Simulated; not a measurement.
The americium ion Am42+, 53 electrons, occupied as [Kr] 4d10 4f7.

Calculated with a radial shooting solver on a logarithmic mesh with Libxc functionals: Dirac Kohn-Sham, LB94 model potential, spin-unpolarised, spherical densities, finite nucleus; open shells fill j = l - 1/2 first; Fermi nuclear charge, rms radius 5.9048 fm.

Energy parts (hartree):
| part | energy |
|---|---|
| kinetic | 36959.2750 |
| electron-nucleus | -73347.1152 |
| Hartree | 7370.1895 |
(The LB94 potential has no energy functional, so no total or exchange-correlation energy is given.)

Orbitals (lengths in bohr, moments of r in powers of bohr):
orbital,occ.,eigenvalue (hartree),<r^4>,<r>
1s1/2,2,-4673.952,1.643e-07,0.01300
2s1/2,2,-935.6342,0.00002186,0.05369
2p1/2,2,-907.2324,0.00001231,0.04321
2p3/2,4,-740.7837,0.00002461,0.05386
3s1/2,2,-284.9180,0.0007629,0.1395
3p1/2,2,-271.6672,0.0006396,0.1307
3p3/2,4,-232.7021,0.001047,0.1494
3d3/2,4,-211.4713,0.0006539,0.1285
3d5/2,6,-203.6830,0.0007512,0.1340
4s1/2,2,-115.4706,0.01349,0.2942
4p1/2,2,-109.4128,0.01326,0.2903
4p3/2,4,-98.13318,0.01983,0.3228
4d3/2,4,-88.45396,0.01882,0.3131
4d5/2,6,-86.28731,0.02087,0.3221
4f5/2,6,-74.08567,0.01629,0.2964
4f7/2,1,-73.44429,0.01704,0.3004
5s1/2,0,-61.90635,0.1341,0.5318
5p1/2,0,-59.11127,0.1406,0.5358
5p3/2,0,-54.75699,0.1898,0.5785

The highest occupied level is 4f7/2 at -1998.5 eV. Summed over all electrons, <r^2> = 3.145 bohr^2, which gives a Langevin (diamagnetic) susceptibility term of -2.49 x 10^-6 cm^3/mol. For comparison, the ionisation energy in NIST's Atomic Spectra Database is 1980 eV (theoretical). In exact Kohn-Sham theory the highest level is minus the ionisation energy; the functional's error, spin-orbit coupling or QED terms that a run lacks, the filling of open shells and the uncertainty of a tabulated value can all part the two. The electron density at the nucleus is 7.876e+06 e/bohr^3.

Beside tabulated values, note that spin-unpolarised runs miss the spin-polarisation part of the exchange energy of open shells.

Run time: the run behind this took 0.09 s (wall time) on one thread (processor not recorded).
